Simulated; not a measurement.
`BB1OC1F` + H₂ → `FC1BO1` + BH₃ at 700 K and 1 bar (hydrogenolysis of a B–B bond).

Calculated with an electronic-structure code (gas phase, PBE0-D4/def2-TZVP geometries, no zero-point term in ΔE). CCSD(T)/CBS is the MP2 limit (def2-TZVPP, def2-QZVPP) plus CCSD(T) − MP2 in def2-TZVPP, frozen cores. This one scheme is used for every species.

| species | CCSD(T)/CBS energy (Eh) | H − E (kJ/mol) | S (J/(mol·K)) |
| --- | --- | --- | --- |
| `BB1OC1F` | -264.35927 | 184.6 | 396.3 |
| H₂ | -1.17544 | 46.8 | 155.3 |
| `FC1BO1` | -238.98850 | 136.2 | 332.0 |
| BH₃ | -26.55200 | 96.5 | 225.0 |

H − E and S are ideal-gas, rigid-rotor, harmonic terms from PBE0-D4/def2-TZVP, for one conformer and one mirror image of each species. For small species the MP2-based limit differs from directly extrapolated CCSD(T) by up to some mEh (0.8 for H₂); such offsets cancel only in part. 1 Eh = 2625.50 kJ/mol, R = 8.31446 J/(mol·K).

Problem. By hand: ΔE, ΔH, ΔS and ΔG.

Solution. ΔE = (-238.98850) + (-26.55200) − (-264.35927) − (-1.17544) = -0.00579 Eh = -15.2 kJ/mol. Δ(H − E) = 136.2 + 96.5 − 184.6 − 46.8 = 1.3, so ΔH = -13.9 kJ/mol. ΔS = 332.0 + 225.0 − 396.3 − 155.3 = 5.4 J/(mol·K). ΔG = -13.9 − 700 × (5.4)/1000 = -17.7 kJ/mol.

Problem. By hand: the equilibrium constant, and the temperature at which ΔG would vanish if ΔH and ΔS stayed fixed.

Solution. log₁₀ K = −ΔG/(RT ln 10) = 1.3. ΔH and −TΔS have one sign here, so there is no such temperature.

The number of gas molecules stays the same, so ΔS is small and ΔH decides. A doubt of 5 kJ/mol in ΔE shifts log₁₀ K by 0.4 here. Other conformers and mirror images would add mixing entropy, several J/(mol·K) or more a flexible species. These are equilibria of isolated gas molecules and say nothing of rates. Largest T1 diagnostic: 0.016 (customary marks: 0.02 for closed shells, 0.045 for open ones).

ΔS is within the doubt of such terms, so its sign, and with it that verdict, could turn.

Wall times of runs on species here (2 to 8 atoms): PBE0-D4/def2-TZVPP single point (4 runs), 0.05 to 2.8 s each; CCSD(T)/def2-QZVPP single point (2 runs), 0.15 to 4.6 s each; PBE0-D4/def2-TZVP relaxation (4 runs), 0.15 to 34 s each; CCSD(T)/def2-TZVPP single point (4 runs), 0.1 to 85 s each; MP2/def2-QZVPP single point (2 runs), 9.5 to 18 s each; PBE0-D4/def2-TZVP vibrational analysis (4 runs), 0.15 s to 1.8 min each. They ran on 2 threads of Arm Neoverse V1 (where recorded). Some hosts were shared with other jobs. The program was a development build.
